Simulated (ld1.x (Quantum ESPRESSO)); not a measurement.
What one change does to a pseudopotential (Am (Z = 95), ultrasoft)

```json
{
  "Element": "Am",
  "Generator": "ld1.x (Quantum ESPRESSO) 7.5",
  "Type": "ultrasoft",
  "Functional": "PBE",
  "Relativity": "scalar-relativistic",
  "Frozen core": "[Xe] 4f14 5d10",
  "Valence charge": "17",
  "Reference configuration": "5f7 6s2 6p6 6d0 7s2 7p0",
  "Partial waves": "6s (bound): rcut 1.80, rcutus 2.45 bohr; 7s (bound): rcut 1.80, rcutus 2.45 bohr; 6p (bound): rcut 2.30, rcutus 2.65 bohr; 7p (bound, empty): rcut 2.30, rcutus 2.65 bohr; 6d (bound, empty): rcut 2.25, rcutus 2.90 bohr; 6d channel at 1.8 Ry: rcut 2.25, rcutus 2.90 bohr; 5f (bound): rcut 1.20, rcutus 1.40 bohr; 5f channel at 0.8 Ry: rcut 1.20, rcutus 1.40 bohr",
  "Local potential": "all-electron potential smoothed inside 1.60 bohr (lloc = -2)",
  "Core correction": "Bessel-smoothed model core inside 1.10 bohr",
  "Augmentation charge": "PSQ, radius 1.15 bohr"
}
```

Change: waves 5f (bound): rcut 1.20, rcutus 1.56 bohr; 5f channel at 0.8 Ry: rcut 1.20, rcutus 1.56 bohr.

Cutoffs: the cutoffs (Ry, on a coarse ladder) from which the occupation-weighted sum of valence levels, in a spherical-Bessel basis at the reference potential, stays within 10 and 1 mRy of its value at 400 Ry; they do not see the model core or the augmentation charge, which bear on the density cutoff. Errors are all-electron minus pseudo energies relative to the spin-unpolarised reference configuration.

Task: Predict the effect on cutoff, ghosts and configuration errors.

Result: The potential gets softer (90 Ry and 140 Ry → 70 Ry and 110 Ry); of the 7 tests that both files solve, the error grows in 0 and shrinks in 2 by more than 15 % and 0.3 meV (median size 7.3 → 6.8 meV); neither file shows a bound ghost. A larger radius leaves more room for a smooth pseudo-wave, so fewer plane waves are needed.

```tsv
quantity	base	changed
cutoff, loose	90 Ry	70 Ry
cutoff, tight	140 Ry	110 Ry
loose cutoff by channel (10 mRy a level)	s 12 Ry, p 10 Ry, f 70 Ry	s 12 Ry, p 10 Ry, f 50 Ry
bound ghosts	none	none
error for 5f7 6s2 6p6 6d0 7s1 7p0, meV [ΔE 6.39 eV]	-6.3	-6.1
error for 5f7 6s2 6p6 6d0 7s0 7p0, meV [ΔE 18.27 eV]	-18	-18
error for 5f6 6s2 6p6 6d0 7s0 7p0, meV [ΔE 40.96 eV]	-23	+16
error for 5f7 6s2 6p6 6d0 7s0 7p2, meV [ΔE 6.36 eV]	-7.3	-6.8
error for 5f8 6s2 6p6 6d0 7s0 7p0, meV [ΔE 8.01 eV]	-115	-78
error for 5f7 6s2 6p6 6d0 7s1.5 7p0, meV [ΔE 2.55 eV]	-2.6	-2.5
error for 5f7 6s2 6p6 6d0 7s1 7p1, meV [ΔE 3.06 eV]	-3.2	-3.1
s: phases at 3.17 bohr within 0.05 rad from the reference energy up to (Ry; the scan ends near 5)	2.2	2.2
p: phases at 3.17 bohr within 0.05 rad from the reference energy up to (Ry; the scan ends near 5)	to the end of the scan	to the end of the scan
d: phases at 3.17 bohr within 0.05 rad from the reference energy up to (Ry; the scan ends near 5)	to the end of the scan	to the end of the scan
f: phases at 3.17 bohr within 0.05 rad from the reference energy up to (Ry; the scan ends near 5)	to the end of the scan	to the end of the scan
lowest overlap eigenvalue by channel	s 0.09, p 0.02, d 0.16, f 0.86	s 0.09, p 0.02, d 0.16, f 0.91
```

Timing: two timed runs behind this took 3.2 s of wall time each, on one thread (processor not recorded).
